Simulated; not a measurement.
Consider the ligand exchange at a B–C bond: `NBCN` + H–F → `NBF` + CH₃NH₂.

Calculated with an electronic-structure code (gas phase, PBE0-D4/def2-TZVP geometries, no zero-point term in ΔE). CCSD(T)/CBS is the MP2 limit (def2-TZVPP, def2-QZVPP) plus CCSD(T) − MP2 in def2-TZVPP, frozen cores. This one scheme is used for every species. Each species was taken in one conformer, which may not be the lowest.

`NBCN`:

```xyz
11

N    -0.130    1.755    0.803
B     0.447    0.527    0.493
C    -0.169   -0.397   -0.625
N     0.288   -1.781   -0.548
H    -0.964    2.104    0.360
H     0.261    2.387    1.479
H     1.435    0.204    1.094
H     0.178    0.020   -1.583
H    -1.268   -0.287   -0.645
H     0.128   -2.161    0.376
H    -0.208   -2.371   -1.203
```

H–F:

```xyz
2

F     0.247   -0.379    0.083
H    -0.247    0.379   -0.083
```

`NBF`:

Cartesian coordinates in Å:
```
N -0.702 -0.083 0.176
B 0.644 0.030 -0.150
F 1.121 1.213 -0.553
H -1.110 -0.947 0.484
H -1.344 0.689 0.124
H 1.390 -0.902 -0.081
```

CH₃NH₂:

Z-matrix (Å, degrees):
```
C
N 1 1.453
H 1 1.092 2 109.4
H 1 1.100 2 115.4 3 -121.6
H 1 1.092 2 109.4 3 116.8
H 2 1.012 1 110.6 3 62.6
H 2 1.012 1 110.6 3 -179.3
```

```csv
species,CCSD(T)/CBS(def2) energy (Eh)
`NBCN`,-176.50124
H–F,-100.39570
`NBF`,-181.19761
CH₃NH₂,-95.75281
```

**Question.** Work out ΔE.

**Answer.** ΔE = (-181.19761) + (-95.75281) − (-176.50124) − (-100.39570) = -0.05348 Eh = -33.6 kcal/mol.

Largest T1 diagnostic among the species: 0.012.

Leaving LDA and LC-ωPBE aside and taking each functional with its dispersion term where it has one, the values, not all of them listed here, spread over 4.6 kcal/mol, from BHLYP-D4 to revPBE-D4. LDA lies +1.1 kcal/mol from PBE without D4. In def2-TZVPP, CCSD(T) changes the Hartree–Fock value by +6.2 kcal/mol (the triples alone add +0.6 kcal/mol) and MP2 changes it by +6.6 kcal/mol.

Wall-clock times of runs on species here (2 to 11 atoms): revPBE-D4/def2-TZVPP single point (4 runs), 0.15 to 2.8 s each; PBE-D4/def2-TZVPP single point (4 runs), 0.2 to 3.5 s each; PBE0-D4/def2-TZVP relaxation (4 runs), 0.76 to 65 s each; LC-wPBE/def2-TZVPP single point, 4.1 s; MP2/def2-QZVPP single point (2 runs), 4.9 to 28 s each; CCSD(T)/def2-QZVPP single point (2 runs), 0.75 s to 2.8 min each. They ran on 2 threads of Intel Xeon Platinum 8259CL (where recorded). Some hosts were shared with other jobs. The program was a development build.
